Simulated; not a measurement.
Calculated with an electronic-structure code (gas phase, PBE0-D4/def2-TZVP geometries, no zero-point term in ΔE). CBS: MP2 limit from def2 TZ/QZ plus the TZ coupled-cluster correction, frozen cores. DFT in def2-TZVPP. B3LYP here is the variant with VWN-RPA as its local correlation; programs differ in this. One conformer a species, not always the lowest.

`CC[SiH]1[AlH][SiH2]1` + `[AlH2][O]C[SiH3]` → `[SiH3]C[SiH]1[AlH][SiH2]1` + `CC[O][AlH2]`  (redistribution)

| level | ΔE (kJ/mol) | difference from CCSD(T)/CBS |
| --- | --- | --- |
| PBE-D4 | -41.7 | 4.6 |
| r2SCAN-D4 | -46.0 | 0.3 |
| PBE0-D4 | -45.0 | 1.3 |
| B3LYP-D4 | -42.7 | 3.6 |
| ωB97X-V | -44.2 | 2.1 |
| ωB97M-V | -44.9 | 1.4 |
| B2PLYP | -43.6 | 2.7 |
| PBE | -40.2 | 6.1 |
| r2SCAN | -45.5 | 0.8 |
| PBE0 | -43.5 | 2.8 |
| B3LYP | -40.3 | 6.0 |
| HF/def2-TZVPP | -45.8 | 0.5 |
| MP2/def2-TZVPP | -48.7 | -2.4 |
| SCS-MP2/def2-TZVPP | -46.7 | -0.4 |
| CCSD/def2-TZVPP | -46.1 | 0.2 |
| CCSD(T)/def2-TZVPP | -46.4 | -0.1 |
| HF/def2-QZVPP | -45.7 | 0.6 |
| MP2/def2-QZVPP | -48.7 | -2.4 |
| SCS-MP2/def2-QZVPP | -46.6 | -0.3 |
| HF/CBS(def2) | -45.7 | 0.6 |
| MP2/CBS(def2) | -48.7 | -2.4 |
| CCSD/CBS(def2) | -46.1 | 0.2 |
| CCSD(T)/CBS | -46.3 | 0 |

Largest T1 diagnostic among the species: 0.014.

From PBE to PBE0 (25 % exact exchange), in def2-TZVPP and without D4, ΔE moves by −3.3 kJ/mol.

CCSD(T)/CBS has its own doubt, a few kJ/mol and more with outer-core shells, so smaller differences from it don't rank the levels.

Wall times of runs on species here (11 to 14 atoms): PBE-D4/def2-TZVPP single point (4 runs), 3.3 to 4.2 s each; B3LYP-D4/def2-TZVPP single point (4 runs), 7 to 8 s each; MP2/def2-QZVPP single point (4 runs), 31 to 35 s each; CCSD(T)/def2-TZVPP single point (4 runs), 2.6 to 15 min each. They ran on 2 to 4 threads of various Arm Neoverse and Intel Xeon processors (where recorded). Some hosts were shared, so the times are rough. The program was a development build.
